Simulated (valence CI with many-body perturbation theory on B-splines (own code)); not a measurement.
## From CI to CI+MBPT in Mc⁴⁹⁺

Computed by valence CI with perturbative core correlation (CI+MBPT): six valence electrons over a frozen Dirac-Fock core [Kr] 4d10 4f14, radial functions for each j: 9 s, 9 p, 8 d, 6 f, 3 g, 1 h, with the one-electron correlation potential Σ1 (screened to all orders), the two-electron term Σ2, the three-electron term Σ3, Breit, model QED; selected single and double excitations, second order for the rest, scaled by the run's own slope (own B-spline code, finite nucleus).

The last digits are not significant, and no measured levels were compared; by estimate large intervals hold to a few tenths of a per cent, small ones and those within an open d or f shell to about a per cent. The list stops below the first excitations out of the core. The start configuration was taken from a lighter ion of the sequence.

Each rung adds one term. CI alone is the Dirac-Coulomb CI over the frozen core; QED comes last and gives the full result, which names the levels. Energies are above (5s^2 5p1/2^2 5p3/2^2) J=2 on the same rung, in eV.

Levels are named by their leading jj configuration (3d3/2^4 stands for four electrons in 3d with j = 3/2), which in mixed levels can hold well under half, so a name can repeat and another be missing.

```csv
Level,CI alone
(5s^2 5p1/2^2 5p3/2^2) J=0,8.41
(5s^2 5p1/2^2 5p3/2 5d3/2) J=2,178.93
(5s^2 5p1/2^2 5p3/2 5d3/2) J=0,181.38
(5s^2 5p1/2^2 5p3/2 5d3/2) J=1,182.71
(5s^2 5p1/2^2 5p3/2 5d3/2) J=3,182.83
(5s^2 5p1/2^2 5p3/2 5d5/2) J=4,231.87
(5s^2 5p1/2^2 5p3/2 5d5/2) J=2,236.84
(5s^2 5p1/2^2 5p3/2 5d5/2) J=3,246.74
(5s^2 5p1/2^2 5p3/2 5d5/2) J=1,249.84
(5s^2 5p1/2 5p3/2^3) J=1,318.81
(5s^2 5p1/2 5p3/2^3) J=2,322.46
(5s^2 5p1/2^2 5d3/2^2) J=2,360.90
(5s^2 5p1/2^2 5d3/2^2) J=0,369.29
```

(1) What do these energies become with core correlation, Breit and QED?

(2) How does the ionisation energy move along the ladder, and which term matters most?

## Answers

(1) (5s^2 5p1/2^2 5p3/2^2) J=0 8.18 (-0.226); (5s^2 5p1/2^2 5p3/2 5d3/2) J=2 178.31 (-0.620); (5s^2 5p1/2^2 5p3/2 5d3/2) J=0 180.74 (-0.646); (5s^2 5p1/2^2 5p3/2 5d3/2) J=1 181.88 (-0.833); (5s^2 5p1/2^2 5p3/2 5d3/2) J=3 182.12 (-0.716); (5s^2 5p1/2^2 5p3/2 5d5/2) J=4 231.01 (-0.858); (5s^2 5p1/2^2 5p3/2 5d5/2) J=2 235.51 (-1.338); (5s^2 5p1/2^2 5p3/2 5d5/2) J=3 244.54 (-2.202); (5s^2 5p1/2^2 5p3/2 5d5/2) J=1 247.93 (-1.909); (5s^2 5p1/2 5p3/2^3) J=1 317.98 (-0.825); (5s^2 5p1/2 5p3/2^3) J=2 321.49 (-0.969); (5s^2 5p1/2^2 5d3/2^2) J=2 359.54 (-1.362); (5s^2 5p1/2^2 5d3/2^2) J=0 367.69 (-1.607).

(2) CI alone 2149.5, + Σ1 2151.9, + Σ2 2153.5, + Σ3 2153.1, + Breit 2151.2, + QED 2150.7 eV. The largest step is Σ1, 2.3 eV.

Cost: the run behind this took 9.2 min of wall time on one thread of Intel Xeon at 2.3 GHz. The host was shared with other jobs.
